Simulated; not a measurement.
Results of a calculation; reference values are marked as such.
Species: Bk IV. Configuration: [Rn] 5f7.75 6f0.25 (fractional occupations, a model configuration). Code: a radial shooting solver on a logarithmic mesh with Libxc functionals. Model: scalar-relativistic Kohn-Sham, SOGGA, spin-polarised, spherical densities, finite nucleus; open shells are filled with parallel spins first (spin-orbit coupling, left out, can overturn this in heavy ions); Fermi nuclear charge, rms radius 5.82 fm (estimated from 0.836 A^(1/3) + 0.57 fm).

Unscreened Slater integrals over Kohn-Sham orbitals (eV). They are taken over the spin-up orbitals.

integral      value
F0(6f,6f)    5.0264
F2(6f,6f)    2.7439
F4(6f,6f)    1.8353
F6(6f,6f)    1.3594
F0(6f,5f)    6.4693
F2(6f,5f)   0.87208
F4(6f,5f)   0.32397
F6(6f,5f)   0.19317
G0(6f,5f)   0.22455
G2(6f,5f)   0.24551
G4(6f,5f)   0.18898
G6(6f,5f)   0.14720
F0(6f,6p)    6.3402
F2(6f,6p)    1.2789
G2(6f,6p)   0.22469
G4(6f,6p)   0.17905
F0(6f,6s)    6.4125
G3(6f,6s)  0.099179
F0(5f,5f)    21.739
F2(5f,5f)    10.835
F4(5f,5f)    7.0798
F6(5f,5f)    5.1987
F0(5f,6p)    17.273
F2(5f,6p)    7.6673
G2(5f,6p)    4.9610
G4(5f,6p)    3.6903
F0(5f,6s)    19.827
G3(5f,6s)    6.2148
F0(6p,6p)    15.291
F2(6p,6p)    8.3951
F0(6p,6s)    16.675
G1(6p,6s)    10.334
F0(6s,6s)    18.738

Derived for the open shells (J is the average intra-shell exchange parameter used in DFT+U). 5f: F4/F2 = 0.653, F6/F2 = 0.480, J = (286 F2 + 195 F4 + 250 F6)/6435 = 0.8981 eV. 6f: F4/F2 = 0.669, F6/F2 = 0.495, J = (286 F2 + 195 F4 + 250 F6)/6435 = 0.2304 eV.

The calculation behind this needed 0.38 s of wall time on one thread (processor not recorded).
